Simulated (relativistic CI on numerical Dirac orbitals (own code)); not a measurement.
# Level scheme of Cm20+

Computed by Dirac-Coulomb-Breit CI, orbitals from a KLI potential per configuration, model QED, unscaled Slater integrals (own radial code, finite nucleus).

Configurations in the expansion (outside the closed core [Kr] 4d10): 4f14 5s2 5p6 5d8, 4f14 5s2 5p6 5d7 5f, 4f14 5s2 5p5 5d9, 4f14 5s2 5p6 5d7 6s, 4f14 5s2 5p6 5d7 5g, 4f14 5s 5p6 5d9, 4f14 5s2 5p6 5d7 6p, 4f14 5s2 5p5 5d8 5f, 4f14 5s2 5p6 5d6 5f 6s, 4f14 5s2 5p6 5d6 6s 6p, 4f14 5s2 5p6 5d7 6d, 4f14 5s2 5p5 5d8 5g, 4f14 5p6 5d10, 4f14 5s 5p6 5d8 5f, 4f14 5s2 5p5 5d8 6s, 4f14 5s2 5p6 5d7 6f, 4f14 5s2 5p6 5d7 7p, 4f14 5s2 5p6 5d6 5g 6p, 4f14 5s2 5p6 5d7 8p, 4f13 5s2 5p6 5d9, 4f14 5s2 5p6 5d6 6s2, 4f14 5s2 5p6 5d5 5f 6s2, 4f14 5s2 5p6 5d5 5g 6s2, 4f14 5s2 5p6 5d5 6s2 6p, 4f14 5p6 5d9 6s, 4f14 5p5 5d10 6s. Double excitations out of closed p, d and f shells are left out; levels of such configurations are missing from the list, as are those of other unlisted configurations, and high levels can miss mixing partners. These lack a partner that the ground configuration has and come out too high: 4f14 5s2 5p5 5d8 5f, 4f14 5s2 5p5 5d8 5g.

The lowest level is 4f14 5s2 5p6 5d8 3F_4, with 87 % of that term; Hund's rules for 4f14 5s2 5p6 5d8 give 3F with J = 4, in agreement.

```
No.        Configuration  Term  J   E (eV)   %          Next component (%)
  1     4f14 5s2 5p6 5d8    3F  4    0.000  87                       12 1G
  2     4f14 5s2 5p6 5d8    1D  2    2.168  48                       41 3P
  3     4f14 5s2 5p6 5d8    3P  0    7.200  57                       42 1S
  4     4f14 5s2 5p6 5d8    3F  3   12.250  99    1 4f14 5s2 5p5 5d8 5f 3F
  5     4f14 5s2 5p6 5d8    3P  2   14.440  50                       33 3F
  6     4f14 5s2 5p6 5d8    3P  1   15.406  99    1 4f14 5s2 5p5 5d8 5f 3P
  7     4f14 5s2 5p6 5d8    1G  4   15.850  87                       12 3F
  8     4f14 5s2 5p6 5d8    3F  2   26.328  57                       35 1D
  9     4f14 5s2 5p6 5d8    1S  0   32.824  58                       42 3P
 10           5d7(4F) 6s    5F  5  116.519  65                       31 3G
 11           5d7(4F) 6s    3F  4  118.492  43                       18 3G
 12           5d7(2P) 6s    3P  2  120.168  51                       20 5P
 13           5d7(2P) 6s    3P  1  120.897  30                       30 3D
 14           5d7(2D) 6s    3D  3  121.513  47                       28 5P
 15           5d7(2D) 6s    1D  2  122.673  26                       22 3D
 16     4f14 5s2 5p5 5d9   1D°  2  123.400  41                      28 3P°
 17     4f14 5s2 5p5 5d9   3F°  4  123.651  86  12 4f14 5s2 5p6 5d7 5f 3F°
 18     4f14 5s2 5p5 5d9   3D°  3  124.200  48  26 4f14 5s2 5p6 5d7 5f 3D°
 19           5d7(2G) 5f   3G°  4  127.880  27                      22 5G°
 20           5d7(4F) 5f   5G°  5  127.924  40                      21 3G°
 21           5d7(4F) 6s    5F  4  128.748  74                       14 3F
 22           5d7(4F) 5f   5G°  6  128.980  46                      22 5H°
 23           5d7(4F) 5f   5P°  2  129.104  26                      26 3P°
 24           5d7(2D) 5f   3D°  1  129.208  28     19 4f14 5s2 5p5 5d9 1P°
 25           5d7(4F) 6s    5F  3  129.702  48                       27 3F
 26           5d7(2G) 5f   3F°  3  129.901  26                      17 5F°
 27           5d7(2D) 5f   3F°  2  130.080  46                      20 3D°
 28  4f14 5s2 5p6 5d7 5f   3I°  7  130.139  27                      22 5I°
 29           5d7(2G) 6s    3G  5  130.821  34                       30 5F
 30           5d7(2P) 5f   3G°  4  131.105  30                      20 1G°
```

Energies count from the lowest computed level; ° marks odd parity. Percentages are summed over parent terms; the parents shown are those of the largest component, closed shells are left out there.

The mean weight of the leading LS term, summed over parents, in these 30 levels is 51 %, and that of the leading jj configuration (from the same eigenvectors) 88 %, so jj coupling describes them better and the LS labels are nominal.

At this charge energies of transitions that change n are usually good to better than 1 %, and those within a shell (Δn = 0) to a few per cent. Terms inside the open d or f shell come out 10 to 20 % too wide with unscaled integrals.

LS names give the leading component of a level, which can be under half, so a name can repeat, a term be missing and a line seem to break the LS rules.

Run time: the run behind this took 13 s of wall time on one thread of Arm Neoverse V2. The host was shared, so the time is rough.
